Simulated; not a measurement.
Bi+, configuration [Hg] 6p2.

Calculated with a radial shooting solver on a logarithmic mesh with Libxc functionals: scalar-relativistic Kohn-Sham, BLYP, spin-polarised, spherical densities, finite nucleus; open shells are filled with parallel spins first (spin-orbit coupling, left out, can overturn this in heavy ions); Fermi nuclear charge, rms radius 5.5211 fm.

Energy parts (hartree):
total: -21525.0844
kinetic: 24396.9904
electron-nucleus: -53764.0203
Hartree: 8237.2657
exchange-correlation: -395.3203

Orbitals (lengths in bohr, moments of r in powers of bohr):
orbital,occ.,eigenvalue (hartree),<1/r>
1s up,1,-3330.719,103.2
1s down,1,-3330.718,103.2
2s up,1,-598.7406,24.25
2s down,1,-598.7403,24.25
2p up,3,-512.4601,21.22
2p down,3,-512.4593,21.22
3s up,1,-144.7453,8.988
3s down,1,-144.7447,8.988
3p up,3,-120.0819,8.110
3p down,3,-120.0812,8.110
3d up,5,-95.24649,7.604
3d down,5,-95.24586,7.604
4s up,1,-33.43405,3.877
4s down,1,-33.43299,3.877
4p up,3,-25.34919,3.480
4p down,3,-25.34806,3.480
4d up,5,-16.09096,3.131
4d down,5,-16.08969,3.131
5s up,1,-6.08467,1.646
5s down,1,-6.08163,1.646
4f up,7,-5.89607,2.745
4f down,7,-5.89461,2.745
5p up,3,-3.81138,1.410
5p down,3,-3.80833,1.411
5d up,5,-1.28483,1.062
5d down,5,-1.27654,1.068
6s up,1,-0.82260,0.6001
6s down,1,-0.78660,0.6057
6p up,2,-0.43414,0.4505
6p down,0,-0.39480,0.4459

The highest occupied level is 6p up at -11.813 eV. The spin density at the nucleus is -9.479 e/bohr^3 (1s -0.625, 2s 0.223, 3s 0.220, 4s 0.096, 5s 0.553, 6s -9.946). For comparison, the ionisation energy in NIST's Atomic Spectra Database is 16.703 eV (measured). In exact Kohn-Sham theory the highest level is minus the ionisation energy, but local and semilocal functionals leave it too shallow, through self-interaction and a potential that decays too fast; potentials with the right tail come closer.

The calculation behind this took 0.31 s on one thread (processor not recorded).
